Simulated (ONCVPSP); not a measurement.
**Building the ONCV potential for antimony (Sb) (PW91, non-relativistic).**

```json
{"Element": "Sb (Z = 51)", "Generator": "ONCVPSP 4.0.1", "Type": "optimised norm-conserving Vanderbilt (ONCV)", "Functional": "PW91", "Relativity": "non-relativistic", "Frozen core": "[Kr] 4d10", "Valence charge": "5", "Reference configuration": "5s2 5p2.5 (charge +0.5)", "Partial waves": "5s: rc 1.80 bohr, ncon 3, nbas 6, qcut 3 1/bohr, 3 projectors, debl 3 Ha; 5p: rc 2.50 bohr, ncon 4, nbas 7, qcut 2.6 1/bohr, 2 projectors, debl 3 Ha; d scattering state at 0.3 Ha: rc 1.90 bohr, ncon 4, nbas 9, qcut 4.6 1/bohr, 2 projectors, debl 1.9 Ha", "Local potential": "polynomial inside 1.35 bohr (lpopt 5, dvloc0 6 Ha)", "Core correction": "none"}
```

All-electron outer shells of the reference configuration (PW91, non-relativistic, ld1.x):

```csv
shell,level (eV),outermost node (bohr),outermost maximum (bohr)
4p,-103.49,0.40,0.77
4d,-39.33,0.38,0.84
5s,-15.68,0.98,1.95
5p,-8.38,1.06,2.32
```

(1) Estimate the cutoffs (Ha) at which the residual kinetic energy of the hardest occupied pseudo-wave falls to 1 and 0.1 mHa per electron.

(2) Does the potential have ghost states?

(3) Which valence shell sets the plane-wave cutoff?

(4) Tests: 5s2 5p3; 5s2 5p2; 5s2 5p1; 5s1 5p3. Which has the largest error in its energy relative to the reference configuration, and how large is it?

Answers

(1) 12 Ha and 25 Ha. The cutoffs count occupied waves only; projector 2 of the d channel, the hardest unoccupied one, needs 106 Ha at the loose tolerance.

(2) Ghosts flagged at negative energy: d at -23.6 eV; GHOST(+) flagged for p at 126.0 eV, s at 169.3 eV. A true bound ghost makes a file unfit for plane-wave use.

(3) 5s: 12 Ha for 1 mHa per electron, against 9 Ha for 5p.

(4) 5s1 5p3, with +14 meV (all-electron minus pseudo) on +12.75 eV.

Run time: the ONCVPSP run behind this took 4.2 s on one thread (processor not recorded).
